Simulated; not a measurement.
Isolated molecules relaxed with PBE0-D4/def2-TZVP; ΔE leaves out vibrations. CCSD(T)/CBS adds triple-zeta CCSD(T) − MP2 to the extrapolated MP2 energy (def2 sets, frozen cores). DFT in def2-TZVPP. def2 core potentials past Kr. For Te outer-core shells are correlated without core-valence functions, which leaves a few kJ/mol of doubt a bond. Each species was taken in one conformer, which may not be the lowest.

Reaction (formal exchange of groups at a Te–C bond): `N=CC[TeH]` + `BNC` → `BNC[TeH]` + `CC=N`

```json
{"level": "PBE-D4", "ΔE (kcal/mol)": "0.1", "difference from CCSD(T)/CBS": "-0.5"}
{"level": "ωB97X-V", "ΔE (kcal/mol)": "0.5", "difference from CCSD(T)/CBS": "-0.1"}
{"level": "B2PLYP", "ΔE (kcal/mol)": "0.5", "difference from CCSD(T)/CBS": "-0.1"}
{"level": "PBE", "ΔE (kcal/mol)": "0.1", "difference from CCSD(T)/CBS": "-0.5"}
{"level": "PBE0", "ΔE (kcal/mol)": "0.4", "difference from CCSD(T)/CBS": "-0.2"}
{"level": "HF/def2-TZVPP", "ΔE (kcal/mol)": "0.9", "difference from CCSD(T)/CBS": "0.3"}
{"level": "HF/def2-QZVPP", "ΔE (kcal/mol)": "0.9", "difference from CCSD(T)/CBS": "0.3"}
{"level": "SCS-MP2/def2-QZVPP", "ΔE (kcal/mol)": "1.0", "difference from CCSD(T)/CBS": "0.4"}
{"level": "HF/CBS(def2)", "ΔE (kcal/mol)": "0.9", "difference from CCSD(T)/CBS": "0.3"}
{"level": "CCSD/CBS(def2)", "ΔE (kcal/mol)": "0.7", "difference from CCSD(T)/CBS": "0.1"}
{"level": "CCSD(T)/CBS", "ΔE (kcal/mol)": "0.6", "difference from CCSD(T)/CBS": "0"}
```

Largest T1 diagnostic among the species: 0.012.

CCSD(T)/CBS has its own doubt, a few kJ/mol and more with outer-core shells, so smaller differences from it don't rank the levels.

Wall-clock times of runs on species here (8 to 10 atoms): PBE-D4/def2-TZVPP single point (4 runs), 0.9 to 2.3 s each; wB97X-V/def2-TZVPP single point (4 runs), 2.5 to 7.5 s each; PBE0-D4/def2-TZVP relaxation (4 runs), 4.7 to 43 s each; CCSD(T)/def2-TZVPP single point (4 runs), 10 s to 2.5 min each. They ran on 2 to 4 threads of Arm Neoverse V1 or Arm Neoverse V2 (where recorded). Some hosts were shared with other jobs. The program was a development build.
